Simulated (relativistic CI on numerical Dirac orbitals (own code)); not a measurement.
# What each ingredient does to the levels of Sg¹⁰⁴⁺

Base calculation: Dirac-Coulomb-Breit CI, KLI orbitals optimised for each configuration, model QED, unscaled Slater integrals.

Configuration list: 1s2, 1s 2s, 1s 2p, 1s 3s, 1s 3p, 1s 3d, 1s 4s, 1s 4p, 1s 4d, 1s 4f, 1s 5s, 1s 5p, 1s 5d, 1s 5f, 1s 5g, 1s 6s, 1s 6p, 1s 6d, 2s2. Levels of other configurations are missing.

Variants: (1) P86 correlation estimate; (2) non-relativistic limit. Shifts of the energy above 1s2 1S_0, in eV, for the lowest level and the first level of each name with at least 55 % of one term (blank where a level changes its place among those of its configuration and J or its character, or is not in the variant):

| Level | Base | Δ(1) | Δ(2) |
| --- | --- | --- | --- |
| 1s2 1S_0 | 0 | 0 | 0 |
| 1s 2s 3S_1 | 134722 | +2 | -21351 |
| 1s 2p 3P°_1 | 134830 | +2 | -21353 |
| 1s 2p 3P°_0 | 135047 | +2 | -21571 |
| 1s 2s 1S_0 | 135117 | +2 | -21621 |
| 1s 2p 3P°_2 | 143836 | +2 | -30360 |
| 1s 2p 1P°_1 | 143910 | +2 | -30337 |
| 1s 3s 3S_1 | 162576 | +3 | -28246 |
| 1s 3p 3P°_1 | 162597 | +3 | -28238 |
| 1s 3p 3P°_0 | 162651 | +3 | -28292 |
| 1s 3s 1S_0 | 162679 | +3 | -28316 |
| 1s 3p 3P°_2 | 165284 | +3 | -30925 |
| 1s 3d 3D_2 | 165289 | +3 | -30911 |
| 1s 3d 3D_1 | 165302 | +3 | -30924 |
| 1s 3p 1P°_1 | 165308 | +3 | -30923 |
| 1s 3d 3D_3 | 165897 | +3 | -31520 |
| 1s 3d 1D_2 | 165904 | +3 | -31525 |
| 1s 4s 3S_1 | 171882 | +3 | -30231 |
| 1s 4p 3P°_1 | 171889 | +4 | -30227 |
| 1s 4p 3P°_0 | 171910 | +4 | -30247 |
| 1s 4s 1S_0 | 171922 | +3 | -30259 |
| 1s 4p 3P°_2 | 173001 | +4 | -31339 |

At this charge energies of transitions that change n are usually good to better than 1 %, and those within a shell (Δn = 0) to a few per cent.

Ionisation energy from the two ground configurations alone: base 182845 eV. The NIST ASD value (theoretical) is 182833 eV.

LS names give the leading component of a level, which can be under half, so a name can repeat, a term be missing and a line seem to break the LS rules.

Time and hardware: 3 timed runs behind this took 0.18 to 1.6 s of wall time each, on one thread (processor not recorded).
